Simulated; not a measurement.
Question: These are the eigenvalues of the occupied orbitals of an atom or ion with whole-number occupations (hartree). Calculated with a radial shooting solver on a logarithmic mesh with Libxc functionals: Dirac Kohn-Sham, PBE, spin-unpolarised, spherical densities, point nucleus.

1s1/2: -4360.720
2s1/2: -898.5714
2p1/2: -870.0961
2p3/2: -729.1985
3s1/2: -300.7725
3p1/2: -288.2183
3p3/2: -254.8226
3d3/2: -235.5734
3d5/2: -228.7400
4s1/2: -139.5487
4p1/2: -133.9636
4p3/2: -122.9959
4d3/2: -114.5457
4d5/2: -112.2983

Which element is it, and in what charge state? The configuration may be excited. Open shells, if any, are shared by 2j + 1.

Answer: Z = 92, uranium, charge +53: U53+ in [Kr] 4d3. The list shows which subshells hold electrons but not how many an open one holds; the 1s level, -4360.7 hartree, gives Z - s = 93.4 by -(Z - s)^2/2, which with screening and relativity narrows Z to a few neighbours, and the depths of the outer levels then fix element, charge and occupations together.

The calculation behind this took 0.1 s (wall time) on one thread (processor not recorded).
